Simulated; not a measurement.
The numbers below are computed, except where a source is named.
Species: the seaborgium ion Sg70+. Configuration: [Kr].

Level of theory: Dirac Kohn-Sham, PBE, spin-unpolarised, spherical densities, finite nucleus; Fermi nuclear charge, rms radius 5.97 fm (estimated from 0.836 A^(1/3) + 0.57 fm) (a radial shooting solver on a logarithmic mesh with Libxc functionals).

Energy parts (hartree):
part                       energy
total                 -36309.8687
kinetic                50426.0760
electron-nucleus      -91979.0029
Hartree                 5682.2146
exchange-correlation    -439.1563

Orbitals (lengths in bohr, moments of r in powers of bohr; <r^-3> diverges for s and p1/2; r(max) is where P^2 peaks; r(90%) holds 90 % of the orbital's charge):
| orbital | occ. | eigenvalue (hartree) | r(90%) | r(max) | <r^-3> |
|---|---|---|---|---|---|
| 1s1/2 | 2 | -6236.871 | 0.0205 | 0.006081 | - |
| 2s1/2 | 2 | -1368.727 | 0.0717 | 0.03843 | - |
| 2p1/2 | 2 | -1334.955 | 0.0610 | 0.02595 | - |
| 2p3/2 | 4 | -1041.432 | 0.0773 | 0.03689 | 60080 |
| 3s1/2 | 2 | -477.5217 | 0.172 | 0.1090 | - |
| 3p1/2 | 2 | -462.0441 | 0.164 | 0.09969 | - |
| 3p3/2 | 4 | -389.5495 | 0.192 | 0.1204 | 16600 |
| 3d3/2 | 4 | -366.2997 | 0.170 | 0.09125 | 2997 |
| 3d5/2 | 6 | -352.8662 | 0.177 | 0.09644 | 2097 |
| 4s1/2 | 2 | -229.5509 | 0.331 | 0.2312 | - |
| 4p1/2 | 2 | -222.4957 | 0.327 | 0.2248 | - |
| 4p3/2 | 4 | -197.3828 | 0.367 | 0.2569 | 6076 |
| 4d3/2 | 0 | -187.0620 | 0.354 | 0.2396 | 1116 |
| 4d5/2 | 0 | -182.2912 | 0.364 | 0.2476 | 764.2 |
| 5s1/2 | 0 | -134.2446 | 0.548 | 0.4092 | - |

The highest occupied level is 4p3/2 at -5371.1 eV. Summed over all electrons, <r^2> = 0.8428 bohr^2, which gives a Langevin (diamagnetic) susceptibility term of -0.668 x 10^-6 cm^3/mol.

Timing: the run behind this took 0.09 s of wall time on one thread (processor not recorded).
